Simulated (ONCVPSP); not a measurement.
# Plane-wave convergence, ONCV potential for Np (Z = 93)

Np, optimised norm-conserving Vanderbilt (ONCV), made with ONCVPSP 4.0.1 (PBE, scalar-relativistic). Core [Xe] 4f14 5d10 6s2, reference 5f4 6p6 6d1 7s1 7p1. Waves: 7s: rc 2.95 bohr, ncon 4, nbas 8, qcut 1.8 1/bohr, 2 projectors, debl 1.8 Ha; 6p+7p: rc 3.45 bohr, ncon 4, nbas 7, qcut 4.3 1/bohr, 2 projectors; 6d: rc 4.00 bohr, ncon 5, nbas 10, qcut 4.4 1/bohr, 2 projectors, debl 0.9 Ha; 5f: rc 1.70 bohr, ncon 3, nbas 8, qcut 11.9 1/bohr, 2 projectors, debl 2.7 Ha. Local part: polynomial inside 1.50 bohr (lpopt 5, dvloc0 3 Ha). Core correction: Teter function, fcfact 5, rcfact 1.

**Question.** For each optimised wave give the share of its norm inside rc, the residual kinetic energy above qcut (Ha) and the cutoffs (Ha) for errors of 10, 1, 0.1 and 0.01 mHa per electron.

**Answer.**

```json
{"wave": "7s", "norm inside rc": "0.237", "residual KE": "2.2e-03", "10 mHa": "1.1", "1 mHa": "1.9", "0.1 mHa": "7.2", "0.01 mHa": "15.1"}
{"wave": "s projector 2", "norm inside rc": "0.160", "residual KE": "2.7e-01", "10 mHa": "5.7", "1 mHa": "20.7", "0.1 mHa": "27.5", "0.01 mHa": "37.2"}
{"wave": "6p", "norm inside rc": "0.988", "residual KE": "2.9e-08", "10 mHa": "4.0", "1 mHa": "5.3", "0.1 mHa": "6.5", "0.01 mHa": "7.4"}
{"wave": "7p", "norm inside rc": "0.103", "residual KE": "3.6e-08", "10 mHa": "2.7", "1 mHa": "4.1", "0.1 mHa": "5.2", "0.01 mHa": "6.3"}
{"wave": "6d", "norm inside rc": "0.793", "residual KE": "1.7e-09", "10 mHa": "3.6", "1 mHa": "5.0", "0.1 mHa": "6.2", "0.01 mHa": "7.1"}
{"wave": "d projector 2", "norm inside rc": "0.325", "residual KE": "6.5e-08", "10 mHa": "4.1", "1 mHa": "5.5", "0.1 mHa": "6.7", "0.01 mHa": "7.9"}
{"wave": "5f", "norm inside rc": "0.749", "residual KE": "6.2e-09", "10 mHa": "37.5", "1 mHa": "45.4", "0.1 mHa": "52.1", "0.01 mHa": "57.4"}
{"wave": "f projector 2", "norm inside rc": "0.110", "residual KE": "1.5e-08", "10 mHa": "37.4", "1 mHa": "46.3", "0.1 mHa": "53.6", "0.01 mHa": "59.4"}
```

The occupied waves need 45 Ha and 52 Ha for 1 and 0.1 mHa. Note: ghosts flagged at negative energy: s at -75.9 eV; no localised positive-energy state flagged. A true bound ghost makes a file unfit for plane-wave use.

Timing: the ONCVPSP run behind this took 13 s (wall time) on one thread (processor not recorded).
